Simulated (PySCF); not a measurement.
The PySCF input:
```python
from pyscf import gto, scf, dft, solvent

mol = gto.Mole()
mol.atom = '''
    Si    1.54600793    0.58315115   -0.00244851
    N     0.16715529   -0.70340278   -0.13194739
    Si   -1.63974379   -0.18870319    0.07644079
    H     2.73344181   -0.23216608   -0.22135926
    H     1.19062998    1.49389212   -1.07974158
    H     1.35210232    1.07602060    1.35246230
    H     0.36178478   -1.43715591    0.54863549
    H     0.25653425   -1.16477986   -1.03671804
    H    -1.79113420    0.77146055   -1.00590366
    H    -1.62966186    0.35358903    1.42630022
    H    -2.33148210   -1.45931241   -0.09593572
'''
mol.basis = '6-31g'
mol.charge = 1
mol.verbose = 4
mol.build()

mf = dft.RKS(mol)
mf.xc = 'pbe0'
mf = mf.PCM()
mf.with_solvent.method = 'IEF-PCM'
mf.with_solvent.eps = 46.826
mf.kernel()
mf.analyze()
```

Task: What HOMO energy does PySCF with PBE0/6-31G, IEF-PCM(dimethylsulfoxide) give?

Result: -10.58 eV

Task: Predict the number of basis functions from PBE0/6-31G, IEF-PCM(dimethylsulfoxide).

Result: 51

Task: Give the HOMO-LUMO gap at the level PBE0/6-31G, IEF-PCM(dimethylsulfoxide).

Result: 9.58 eV

Task: What is the computed total energy (PBE0/6-31G, IEF-PCM(dimethylsulfoxide))?

Result: -637.9693 Eh

Task: Give the nuclear repulsion energy at the level PBE0/6-31G, IEF-PCM(dimethylsulfoxide).

Result: 161.9354 Eh
